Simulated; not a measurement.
`CB(C)Cl` + `CCO` → `CCOB(C)Cl` + CH₄  (ligand exchange at a B–C bond)

Program: an electronic-structure code. Geometries: PBE0-D4/def2-TZVP. ΔE: electronic, gas phase. CCSD(T)/CBS is the MP2 limit (def2-TZVPP, def2-QZVPP) plus CCSD(T) − MP2 in def2-TZVPP, frozen cores. This one scheme is used for every species. DFT in def2-TZVPP. B3LYP here is the variant with VWN-RPA as its local correlation; programs differ in this. One conformer a species, not always the lowest.

```tsv
level	ΔE (kJ/mol)	difference from CCSD(T)/CBS
r2SCAN-D4	-147.3	-1.7
PBE0-D4	-141.1	4.5
B3LYP-D4	-150.0	-4.4
ωB97X-V	-144.6	1.0
B2PLYP	-147.9	-2.3
PBE0	-137.9	7.7
B3LYP	-144.7	0.9
HF/def2-TZVPP	-146.1	-0.5
MP2/def2-TZVPP	-149.5	-3.9
SCS-MP2/def2-TZVPP	-148.9	-3.3
CCSD/def2-TZVPP	-145.7	-0.1
HF/def2-QZVPP	-146.3	-0.7
MP2/def2-QZVPP	-148.4	-2.8
HF/CBS(def2)	-146.3	-0.7
MP2/CBS(def2)	-147.5	-1.9
CCSD/CBS(def2)	-143.7	1.9
CCSD(T)/CBS	-145.6	0
```

Largest T1 diagnostic among the species: 0.011.

The D4 term adds −5.3 kJ/mol with B3LYP and −3.3 kJ/mol with PBE0; it sums over pairs of atoms, weighted by their polarisabilities, and B3LYP, whose exchange is more repulsive, gets the larger term.

CCSD(T)/CBS has its own doubt, a few kJ/mol and more with outer-core shells, so smaller differences from it don't rank the levels.

Wall times of runs on species here (5 to 14 atoms): PBE0-D4/def2-TZVPP single point (4 runs), 0.25 to 3.7 s each on 2 to 4 threads, plus one NVIDIA H100 GPU for one of the runs; PBE0-D4/def2-TZVP vibrational analysis (3 runs), 1.7 to 86 s each on 2 to 4 threads. They ran on AMD EPYC 7R13 or Arm Neoverse V1 (where recorded). Some hosts and some GPUs were shared, so the times are rough. The program was a development build.
